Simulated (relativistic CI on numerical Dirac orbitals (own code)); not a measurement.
**Level scheme of At25+**

Method of calculation: Dirac-Coulomb-Breit CI, KLI orbitals optimised for each configuration, model QED (radiative potential, 1s self-energy scaled to tabulated hydrogen-like ionisation energies), unscaled Slater integrals (own radial code, finite nucleus).

Configuration list (outside the closed core [Ar] 3d10 4s2): 4p6 4d10 4f14, 4p6 4d10 4f13 5s, 4p6 4d10 4f12 5s2, 4p6 4d10 4f13 5p, 4p6 4d10 4f12 5s 5p, 4p6 4d10 4f12 5p2, 4p6 4d10 4f12 5s 5d, 4p6 4d10 4f13 5d, 4p6 4d10 4f12 5p 5d, 4p6 4d9 4f13 5s2, 4p6 4d9 4f14 5s, 4p6 4d10 4f13 5f, 4p6 4d10 4f13 6s, 4p6 4d9 4f13 5s 5p, 4p6 4d10 4f12 5d2, 4p6 4d10 4f13 6p, 4p6 4d9 4f14 5p, 4p6 4d9 4f13 5p2, 4p6 4d10 4f13 5g, 4p6 4d9 4f13 5s 5d, 4p6 4d10 4f13 6d, 4p6 4d10 4f13 6f, 4p6 4d9 4f13 5p 5d, 4p5 4d10 4f13 5s2, 4p6 4d10 4f13 7s, 4p6 4d8 4f14 5s2, 4p6 4d9 4f14 5d, 4p6 4d10 4f13 7p, 4p5 4d10 4f13 5s 5p, 4p6 4d8 4f14 5s 5p, 4p6 4d9 4f13 5d2, 4p5 4d10 4f14 5s, 4p5 4d10 4f13 5p2, 4p6 4d9 4f14 5f, 4p6 4d8 4f14 5p2, 4p6 4d9 4f14 6s. Levels of other configurations are missing.

| No. | Configuration | Term | J | E (eV) | % | Next component (%) | jj configuration (%) |
| --- | --- | --- | --- | --- | --- | --- | --- |
| 41 | 4p6 4d10 4f12 5s 5p | 3G° | 4 | 210.183 | 23 | 17 5G° | 4f5/2^5 4f7/2^7 5s 5p1/2 (95) |
| 42 | 4p6 4d10 4f12 5s 5p | 5G° | 3 | 210.533 | 38 | 21 5F° | 4f5/2^5 4f7/2^7 5s 5p1/2 (89) |
| 43 | 4p6 4d10 4f12 5s 5p | 3D° | 1 | 211.534 | 47 | 22 5F° | 4f7/2^6 5s 5p1/2 (82) |
| 44 | 4p6 4d10 4f12 5s 5p | 3F° | 2 | 212.188 | 23 | 19 3P° | 4f7/2^6 5s 5p1/2 (83) |
| 45 | 4p6 4d10 4f12 5s 5p | 3D° | 3 | 212.423 | 25 | 24 3F° | 4f7/2^6 5s 5p1/2 (83) |
| 46 | 4p6 4d10 4f12 5s 5p | 3G° | 5 | 212.795 | 22 | 21 5G° | 4f5/2^5 4f7/2^7 5s 5p1/2 (95) |
| 47 | 4p6 4d10 4f12 5s 5p | 5I° | 6 | 213.072 | 30 | 23 3I° | 4f5/2^5 4f7/2^7 5s 5p1/2 (96) |
| 48 | 4p6 4d10 4f12 5s 5p | 3G° | 4 | 213.711 | 23 | 20 5H° | 4f5/2^5 4f7/2^7 5s 5p1/2 (96) |
| 49 | 4p6 4d10 4f12 5s 5p | 5F° | 2 | 213.815 | 29 | 21 5D° | 4f5/2^5 4f7/2^7 5s 5p1/2 (84) |
| 50 | 4p6 4d10 4f12 5s 5p | 5I° | 4 | 214.279 | 25 | 19 3F° | 4f5/2^5 4f7/2^7 5s 5p1/2 (86) |
| 51 | 4p6 4d10 4f12 5s 5p | 3G° | 5 | 214.597 | 25 | 23 3H° | 4f5/2^5 4f7/2^7 5s 5p1/2 (97) |
| 52 | 4p6 4d10 4f12 5s 5p | 5D° | 0 | 214.968 | 52 | 43 3P° | 4f7/2^6 5s 5p1/2 (85) |
| 53 | 4p6 4d10 4f12 5s 5p | 3G° | 3 | 215.034 | 27 | 16 3D° | 4f5/2^5 4f7/2^7 5s 5p1/2 (94) |
| 54 | 4p6 4d10 4f12 5s 5p | 5G° | 4 | 215.081 | 32 | 24 3F° | 4f5/2^5 4f7/2^7 5s 5p1/2 (96) |
| 55 | 4p6 4d10 4f12 5s 5p | 3G° | 3 | 215.137 | 29 | 22 3F° | 4f5/2^5 4f7/2^7 5s 5p1/2 (94) |
| 56 | 4p6 4d10 4f12 5s 5p | 3F° | 2 | 216.210 | 33 | 25 1D° | 4f5/2^5 4f7/2^7 5s 5p1/2 (90) |
| 57 | 4p6 4d10 4f12 5s 5p | 3H° | 4 | 216.722 | 39 | 24 5I° | 4f5/2^4 4f7/2^8 5s 5p1/2 (86) |
| 58 | 4p6 4d10 4f12 5s 5p | 3K° | 6 | 216.877 | 44 | 27 3I° | 4f5/2^5 4f7/2^7 5s 5p1/2 (95) |
| 59 | 4p6 4d10 4f12 5s 5p | 5D° | 1 | 216.912 | 51 | 29 5P° | 4f5/2^5 4f7/2^7 5s 5p1/2 (92) |
| 60 | 4p6 4d10 4f12 5s 5p | 3P° | 1 | 218.715 | 31 | 22 5D° | 4f7/2^6 5s 5p1/2 (70) |
| 61 | 4p6 4d10 4f12 5s 5p | 5G° | 2 | 218.901 | 23 | 17 3D° | 4f5/2^5 4f7/2^7 5s 5p1/2 (60) |
| 62 | 4p6 4d10 4f12 5s 5p | 3D° | 3 | 219.001 | 23 | 21 5D° | 4f5/2^5 4f7/2^7 5s 5p1/2 (82) |
| 63 | 4p6 4d10 4f12 5s 5p | 3P° | 1 | 219.755 | 29 | 18 3S° | 4f5/2^5 4f7/2^7 5s 5p1/2 (64) |
| 64 | 4p6 4d10 4f12 5s 5p | 3H° | 6 | 220.205 | 44 | 34 3K° | 4f5/2^5 4f7/2^7 5s 5p1/2 (92) |
| 65 | 4p6 4d10 4f12 5s 5p | 3I° | 5 | 220.566 | 35 | 24 3H° | 4f5/2^4 4f7/2^8 5s 5p1/2 (93) |
| 66 | 4p6 4d10 4f12 5s 5p | 3K° | 7 | 220.849 | 48 | 28 3I° | 4f5/2^5 4f7/2^7 5s 5p1/2 (93) |
| 67 | 4p6 4d10 4f12 5s 5p | 3H° | 4 | 221.073 | 21 | 21 3G° | 4f5/2^4 4f7/2^8 5s 5p1/2 (95) |
| 68 | 4p6 4d10 4f12 5s 5p | 3G° | 3 | 221.343 | 39 | 26 5H° | 4f5/2^4 4f7/2^8 5s 5p1/2 (94) |
| 69 | 4p6 4d10 4f12 5s 5p | 3D° | 2 | 221.405 | 29 | 26 5D° | 4f5/2^4 4f7/2^8 5s 5p1/2 (57) |
| 70 | 4p6 4d10 4f12 5s 5p | 3I° | 5 | 221.449 | 37 | 35 3H° | 4f5/2^5 4f7/2^7 5s 5p1/2 (92) |
| 71 | 4p6 4d10 4f12 5s 5p | 3D° | 1 | 222.281 | 62 | 16 1P° | 4f5/2^5 4f7/2^7 5s 5p1/2 (89) |
| 72 | 4p6 4d10 4f12 5s 5p | 3P° | 2 | 222.318 | 29 | 23 3D° | 4f5/2^5 4f7/2^7 5s 5p1/2 (78) |
| 73 | 4p6 4d10 4f12 5s 5p | 3P° | 0 | 222.341 | 53 | 25 5D° | 4f5/2^5 4f7/2^7 5s 5p1/2 (96) |
| 74 | 4p6 4d10 4f12 5s 5p | 3F° | 3 | 224.916 | 27 | 23 3D° | 4f5/2^4 4f7/2^8 5s 5p1/2 (87) |
| 75 | 4p6 4d10 4f12 5s 5p | 3D° | 1 | 225.733 | 37 | 28 3P° | 4f5/2^4 4f7/2^8 5s 5p1/2 (77) |
| 76 | 4p6 4d10 4f12 5s 5p | 3P° | 2 | 225.837 | 22 | 21 1D° | 4f5/2^4 4f7/2^8 5s 5p1/2 (82) |
| 77 | 4p6 4d10 4f12 5s 5p | 3P° | 0 | 231.712 | 86 | 11 5D° | 4f5/2^4 4f7/2^8 5s 5p1/2 (87) |
| 78 | 4p6 4d10 4f12 5s 5p | 3P° | 1 | 235.643 | 61 | 19 1P° | 4f5/2^4 4f7/2^8 5s 5p1/2 (85) |
| 79 | 4p6 4d10 4f12 5s 5p | 5I° | 8 | 245.179 | 97 | 3 3K° | 4f7/2^6 5s 5p3/2 (95) |
| 80 | 4p6 4d10 4f12 5s 5p | 5G° | 6 | 247.133 | 48 | 34 3H° | 4f7/2^6 5s 5p3/2 (96) |
| 81 | 4p6 4d10 4f12 5s 5p | 3G° | 5 | 247.531 | 30 | 25 5F° | 4f7/2^6 5s 5p3/2 (92) |
| 82 | 4p6 4d10 4f12 5s 5p | 5H° | 7 | 247.675 | 56 | 26 3I° | 4f7/2^6 5s 5p3/2 (94) |
| 83 | 4p6 4d10 4f12 5s 5p | 3G° | 4 | 247.952 | 46 | 28 1G° | 4f7/2^6 5s 5p3/2 (90) |
| 84 | 4p6 4d10 4f12 5s 5p | 3F° | 4 | 248.623 | 35 | 25 3G° | 4f7/2^6 5s 5p3/2 (97) |
| 85 | 4p6 4d10 4f12 5s 5p | 3G° | 5 | 248.691 | 36 | 20 5G° | 4f7/2^6 5s 5p3/2 (94) |

Energies count from the lowest computed level; ° marks odd parity. Filled j subshells are mostly left out of the jj labels.

The mean weight of the leading LS term, summed over parents, in these 45 levels is 38 %, and that of the leading jj configuration (from the same eigenvectors) 88 %, so jj coupling describes them better and the LS labels are nominal.

At this charge transitions that keep the count of f electrons are usually good to a few per cent. Terms inside the open d or f shell come out 10 to 20 % too wide with unscaled integrals. Levels that differ in their count of f electrons can be misplaced by several ten thousand cm⁻¹, since the correlation energy of f electrons is missing or only estimated; rates across such gaps can be off by orders of magnitude.

LS names give the leading component of a level, which can be under half, so a name can repeat, a term be missing and a line seem to break the LS rules.

Cost: the calculation behind this needed 11 s on one thread (processor not recorded).
